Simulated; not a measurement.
Reactions of `C=[CH][SnH]([Cl])[Cl]`.

Computed with an electronic-structure code on PBE0-D4/def2-TZVP structures; ΔE is electronic, products minus reactants. CCSD(T)/CBS adds triple-zeta CCSD(T) − MP2 to the extrapolated MP2 energy (def2 sets, frozen cores). This one scheme is used for every species, atoms too. For atomizations the MP2-based limit and the directly extrapolated one differ by several kJ/mol either way, and by 10 to 25 for some Ge, Se and Sn compounds, so smaller differences from it don't rank the levels. Functionals use def2-TZVPP. No spin–orbit coupling; open shells (•) take unrestricted orbitals. Spin–orbit coupling would lower the free atoms: a little for C, Cl; strongly for Sn. def2 core potentials past Kr. For Br, Se, Sn outer-core shells are correlated without core-valence functions, so the limit isn't a true one: a few kJ/mol of doubt a bond, and 10 to 20 or more in all where bonds break to atoms. Scalar relativity is left out up to krypton. Each species was taken in one conformer, which may not be the lowest.

| reaction | PBE0-D4 (eV) |
| --- | --- |
| `C=[CH][SnH]([Cl])[Cl]` → `[Cl][Sn][Cl]` + `C=C` | -0.49 |
| `C=[CH][SnH]([Cl])[Cl]` + `COCO` → `C[O][SnH]([Cl])[Cl]` + `C=CCO` | -0.38 |
| `C=[CH][SnH]([Cl])[Cl]` + HBr → `[Cl][SnH]([Cl])[Br]` + `C=C` | -1.09 |
| `C=[CH][SnH]([Cl])[Cl]` + Br₂ → `[Cl][SnH]([Cl])[Br]` + `C=CBr` | -1.53 |
| `C=[CH][SnH]([Cl])[Cl]` → 2 C• + 2 Cl• + 4 H• + Sn• | 32.14 |
| `C=[CH][SnH]([Cl])[Cl]` + `CN[SiH2]O` → `C[NH][SnH]([Cl])[Cl]` + `C=C[SiH2]O` | 0.53 |
| `C=[CH][SnH]([Cl])[Cl]` + `O[SiH2][SiH2][SeH]` → `[Cl][SnH]([Cl])[SeH]` + `C=C[SiH2][SiH2]O` | -0.17 |
| `C=[CH][SnH]([Cl])[Cl]` + H₂O → `[OH][SnH]([Cl])[Cl]` + `C=C` | -0.28 |
| `C=[CH][SnH]([Cl])[Cl]` + H₂Se → `[Cl][SnH]([Cl])[SeH]` + `C=C` | -0.90 |
| `C=[CH][SnH]([Cl])[Cl]` + CH₃OH → `C[O][SnH]([Cl])[Cl]` + `C=C` | -0.28 |

(1) Give the CCSD(T)/CBS values in the same order. (An estimate is asked.)

Largest T1 diagnostic: 0.014, for `[Cl][Sn][Cl]`.

## Answers

(1) The program gave: -0.44, -0.44, -1.07, -1.51, 32.23, 0.53, -0.15, -0.28, -0.87, -0.34 eV.

Wall times of runs on species here (2 to 13 atoms): PBE0-D4/def2-TZVPP single point (20 runs), 0.2 to 5.5 s each on 2 to 4 threads; CCSD(T)/def2-TZVPP single point (20 runs), 0.3 s to 5.7 min each on 2 to 4 threads, plus one NVIDIA H100 GPU for 3 of the runs; PBE0-D4/def2-TZVP relaxation (20 runs), 0.8 to 61 s each on 2 to 4 threads, plus one NVIDIA H100 GPU for one of the runs; PBE0-D4/def2-TZVP vibrational analysis (16 runs), 0.8 s to 4 min each on 2 to 4 threads, plus one NVIDIA H100 GPU for one of the runs. They ran on various AMD EPYC, Arm Neoverse and Intel Xeon processors (where recorded). Some hosts and some GPUs were shared with other jobs. The program was a development build.
